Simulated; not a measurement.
The nuclear charge of neutral nobelium is varied continuously with 102 electrons held in [Rn] 5f14 7s2. All-electron calculation, scalar-relativistic Kohn-Sham, r2SCAN, spin-polarised, spherical densities, finite nucleus; meta-GGA in the generalised Kohn-Sham scheme; Fermi nuclear charge, rms radius 5.9 fm (estimated from 0.836 A^(1/3) + 0.57 fm). Program: a radial shooting solver on a logarithmic mesh with Libxc functionals. By the Hellmann-Feynman theorem dE/dZ = E(electron-nucleus)/Z, the electronic potential at the nucleus (averaged over a nucleus of fixed radius). The scalar-relativistic energy here is not variational (the density holds large components alone), so the two differ by a part that grows with Z.

Z,E (hartree),E(electron-nucleus)/Z (hartree),HOMO,e(HOMO) (eV),<r> HOMO (bohr)
101.75,-36311.1030,-922.791,7s,-2.691,4.058
102,-36546.0950,-926.992,7s,-4.212,3.817
102.25,-36782.1787,-931.204,7s,-5.872,3.624
102.5,-37019.3576,-935.429,7s,-7.651,3.463
102.75,-37257.6355,-939.669,7s,-9.540,3.327
103,-37497.0163,-943.924,7s,-11.528,3.208

The central difference of E at Z = 102 is -942.152 hartree, to compare with the third column; the second derivative is -17.5 hartree.

Run times: 6 timed runs behind this took 0.4 to 0.48 s of wall time each (median 0.46 s), on one thread (processor not recorded).
